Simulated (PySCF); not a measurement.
Correlation energy of Fm⁷²⁺ (fermium, charge +72)

[Ar] 3d10, closed-shell 1S. Computed with PySCF 2.14 in an uncontracted even-tempered set (17 s from 24 bohr⁻², ratio 2.5; 13 p from 31 bohr⁻², ratio 2.5; 7 d from 31 bohr⁻², ratio 2.5; 4 f from 120 bohr⁻², ratio 2.7; 3 g from 190 bohr⁻², ratio 2.7), with scalar relativity by spin-free X2C-1e. Frozen: [Ne]; 18 electrons correlated; the 24 highest virtual orbitals of each spin left out.

| level | correlation energy (mhartree) |
| --- | --- |
| CCSD | -803.35 |
| (T) | -0.27 |
| CCSD(T) | -803.62 |

Diagnostics: T1 = 5.9e-05, D1 = 0.0001, largest double amplitude 0.002.

Cost of the coupled-cluster step: 57 s of wall time on 1 thread of Neoverse-V2 (shared host), for 18 correlated electrons.

At this charge the one-electron X2C treatment keeps the bare 1/r₁₂, with no two-electron picture change or Breit term. The effect here is smaller than on the frozen 1s shell; and a scalar Hamiltonian misses the large spin-orbit splitting of the p shells, which matters for ns² → np² pairs.
